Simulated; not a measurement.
All-electron atom: Cr in [Ar] 3d(up 3, down 2) 4s(up 0.5, down 0.5) (fractional occupations, a model configuration). All-electron calculation, non-relativistic Kohn-Sham, SCAN, spin-polarised, spherical densities, point nucleus; meta-GGA in the generalised Kohn-Sham scheme. Program: a radial shooting solver on a logarithmic mesh with Libxc functionals.

Unscreened Slater integrals over Kohn-Sham orbitals (hartree). They are taken over the spin-up orbitals.

F0(3d,3d): 0.65769
F2(3d,3d): 0.28736
F4(3d,3d): 0.17589
F0(3d,4s): 0.33053
G2(3d,4s): 0.052406
F0(3d,3p): 0.77135
F2(3d,3p): 0.34872
G1(3d,3p): 0.43179
G3(3d,3p): 0.25779
F0(4s,4s): 0.26373
F0(4s,3p): 0.34466
G1(4s,3p): 0.016766
F0(3p,3p): 0.93450
F2(3p,3p): 0.46788

Derived for the open shells (J is the average intra-shell exchange parameter used in DFT+U). 3d: Racah B = F2/49 - 5 F4/441 = 0.003870 hartree, C = 35 F4/441 = 0.01396 hartree, C/B = 3.61, F4/F2 = 0.612, J = (F2 + F4)/14 = 0.03309 hartree.

The calculation behind this needed 0.14 s of wall time on one thread (processor not recorded).
